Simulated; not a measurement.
Species: C₂H₉OSi₂, charge 0, multiplicity 2. It need not be the lowest isomer of its formula. 
Structure (B3LYP-D3(BJ)/def2-TZVP minimum search):
```xyz
14

C      1.6620    -0.8648    -0.7564
Si     0.0418    -0.3673     0.0541
C     -1.3741    -1.2466    -0.8022
O      0.0868    -0.7277     1.6778
Si    -0.3246     1.9421    -0.0143
H      1.8165    -1.9460    -0.6820
H      2.5107    -0.3660    -0.2859
H      1.6620    -0.6035    -1.8169
H     -2.3267    -1.0190    -0.3212
H     -1.2313    -2.3305    -0.7765
H     -1.4427    -0.9449    -1.8502
H      0.4520    -1.5765     1.9405
H     -0.6798     2.4488    -1.3684
H      0.7763     2.7800     0.5316
```
Charge 0, spin multiplicity 2.

Computed values are from the program. Correlated levels leave the core frozen unless marked. Open shells are spin-unrestricted. Spin-orbit coupling is left out. Non-relativistic. Basis-set limits of correlation are two-point, X^-3; Hartree-Fock from the larger set.

```yaml
atomisation energy De: 1191.5 kcal/mol at CCSD(T)/CBS(cc-pV(T+d)Z,cc-pV(Q+d)Z)
total_energy: -734.8602 Eh at CCSD(T)/CBS(cc-pV(T+d)Z,cc-pV(Q+d)Z)
dipole_moment: 2.18 D at CCSD(T)/aug-cc-pV(D+d)Z
T1 diagnostic: 0.013 at CCSD/cc-pV(Q+d)Z
```
